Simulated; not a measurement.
Reactions of `NBCCN`.

Gas-phase electronic energies from the program, PBE0-D4/def2-TZVP geometries. CCSD(T)/CBS is the MP2 limit (def2-TZVPP, def2-QZVPP) plus CCSD(T) − MP2 in def2-TZVPP, frozen cores. This one scheme is used for every species, atoms too. DFT in def2-TZVPP. Open shells (•) are unrestricted, without spin–orbit coupling. Spin–orbit coupling would lower the free atoms: a little for B, C. Bonds to Ge are less sure, by a few kJ/mol each and by 10 to 20 or more in all where they break to atoms, as the def2 sets lack core-valence functions. Scalar relativity is left out up to krypton. Each species was taken in one conformer, which may not be the lowest.

| reaction | B2PLYP (kJ/mol) | CCSD(T)/CBS(def2) (kJ/mol) |
| --- | --- | --- |
| `NBCCN` + BH₃ → `BCCN` + `BN` | -10 | -7 |
| `NBCCN` + `[SH][GeH3]` → `NC[S][GeH3]` + `CBN` | -4 | -4 |
| `NBCCN` + `N=CO` → `N=COBN` + `CCN` | -109 | -105 |
| `NBCCN` + `B[SiH](C)[SiH3]` → `C[SiH]([SiH3])BN` + `BCCN` | -5 | -3 |
| `NBCCN` → `CNB(C)N` | -132 | -129 |
| `NBCCN` → B• + 2 C• + 9 H• + 2 N• | 5261 | 5288 |
| `NBCCN` + hydrogen peroxide → `NBO` + `NCCO` | -382 | -381 |
| `NBCCN` + H₂ → `BCCN` + NH₃ | 123 | 123 |
| `NBCCN` + H₂O → `NCCO` + `BN` | 72 | 81 |
| `NBCCN` + `CBS` → `CBSCN` + `CBN` | -13 | -10 |

Largest T1 diagnostic: 0.014, for `N=COBN`.

Wall-clock times of runs on species here (2 to 15 atoms): PBE0-D4/def2-TZVPP single point (21 runs), 0.05 to 7.5 s each; PBE0-D4/def2-TZVP vibrational analysis (17 runs), 0.15 s to 4.9 min each. They ran on 2 to 4 threads of various AMD EPYC, Arm Neoverse and Intel Xeon processors (where recorded). Some hosts were shared, and the program was a development build.
